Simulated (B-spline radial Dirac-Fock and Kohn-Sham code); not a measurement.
The computed values come from a radial B-spline solver: Dirac-Fock (average of configuration) total-energy differences with a finite nucleus, the Breit interaction including its frequency dependence, and self-energy and vacuum-polarisation corrections. Free neutral atoms.

Question: Order these X-ray lines by photon energy, lowest first.
A. Sc Kα1
B. Au Mα2
C. U Mα2
D. Zr Lγ5
E. In Lβ3
F. Ir Mα1

Answer: F (1982.5 eV), B (2121.4 eV), D (2252.0 eV), C (3162.9 eV), E (3577.3 eV), A (4089.5 eV).
